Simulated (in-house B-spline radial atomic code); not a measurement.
The fermium ion Fm¹⁰⁺: [Rn] 5f4

Level of theory: Dirac-Kohn-Sham OLYP, spherical fractional occupations, Fermi nucleus of rms radius 5.88517 fm; calculated with a radial B-spline atomic code at the basis-set limit.

Effective charges: Z_r = [3n² - l(l+1)]/(2<r>) from the radius, Z_e = n√(-2ε) from the energy, and Slater's rules. Values are occupation-weighted means over j. An effective charge above Z reflects the relativistic contraction of the inner shells.

```json
{"shell": "1s", "electrons": "2", "ε (eV)": "-142310", "<r> (bohr)": "0.01201", "Z_r": "124.90", "Z_e": "102.27", "Slater": "99.70"}
{"shell": "2s", "electrons": "2", "ε (eV)": "-27623", "<r> (bohr)": "0.04949", "Z_r": "121.25", "Z_e": "90.12", "Slater": "95.85"}
{"shell": "2p", "electrons": "6", "ε (eV)": "-22867", "<r> (bohr)": "0.0471", "Z_r": "106.17", "Z_e": "81.99", "Slater": "95.85"}
{"shell": "3s", "electrons": "2", "ε (eV)": "-7297.8", "<r> (bohr)": "0.1294", "Z_r": "104.32", "Z_e": "69.48", "Slater": "88.75"}
{"shell": "3p", "electrons": "6", "ε (eV)": "-5977.6", "<r> (bohr)": "0.1344", "Z_r": "93.02", "Z_e": "62.88", "Slater": "88.75"}
{"shell": "3d", "electrons": "10", "ε (eV)": "-4725.7", "<r> (bohr)": "0.1246", "Z_r": "84.27", "Z_e": "55.91", "Slater": "78.85"}
{"shell": "4s", "electrons": "2", "ε (eV)": "-2084.1", "<r> (bohr)": "0.279", "Z_r": "86.02", "Z_e": "49.51", "Slater": "72.25"}
{"shell": "4p", "electrons": "6", "ε (eV)": "-1646.3", "<r> (bohr)": "0.3016", "Z_r": "76.27", "Z_e": "44.00", "Slater": "72.25"}
{"shell": "4d", "electrons": "10", "ε (eV)": "-1184.4", "<r> (bohr)": "0.3146", "Z_r": "66.76", "Z_e": "37.32", "Slater": "60.85"}
{"shell": "4f", "electrons": "14", "ε (eV)": "-755.62", "<r> (bohr)": "0.3043", "Z_r": "59.16", "Z_e": "29.81", "Slater": "49.45"}
{"shell": "5s", "electrons": "2", "ε (eV)": "-620.08", "<r> (bohr)": "0.5636", "Z_r": "66.54", "Z_e": "33.75", "Slater": "42.35"}
{"shell": "5p", "electrons": "6", "ε (eV)": "-475.24", "<r> (bohr)": "0.6299", "Z_r": "57.95", "Z_e": "29.55", "Slater": "42.35"}
{"shell": "5d", "electrons": "10", "ε (eV)": "-316.3", "<r> (bohr)": "0.72", "Z_r": "47.91", "Z_e": "24.11", "Slater": "28.85"}
{"shell": "6s", "electrons": "2", "ε (eV)": "-217.32", "<r> (bohr)": "1.124", "Z_r": "48.04", "Z_e": "23.98", "Slater": "18.85"}
{"shell": "5f", "electrons": "4", "ε (eV)": "-174.38", "<r> (bohr)": "0.8815", "Z_r": "35.73", "Z_e": "17.90", "Slater": "20.95"}
{"shell": "6p", "electrons": "6", "ε (eV)": "-172.72", "<r> (bohr)": "1.291", "Z_r": "41.06", "Z_e": "21.38", "Slater": "18.85"}
```

The least bound orbital is 6p3/2 at -164.5 eV, and it is also the most diffuse (<r> = 1.34 bohr). The part-filled 5f shell lies below the filled 6p shell in orbital energy.

Spin-orbit splittings of the orbital energies (j = l + 1/2 above j = l - 1/2 when positive): 2p 5844 eV, 3p 1376 eV, 3d 264.6 eV, 4p 374.5 eV, 4d 66.61 eV, 4f 18.57 eV, 5p 99.54 eV, 5d 15.41 eV, 5f 2.97 eV, 6p 24.57 eV.

For the 1s electron the small component carries 15.5 % of the norm, the zero-frequency Breit interaction raises the level by 688.3 eV, self-energy by 496.8 eV, and vacuum polarisation lowers it by 141.3 eV.

The calculation behind this took 3.5 s on one thread (processor not recorded).
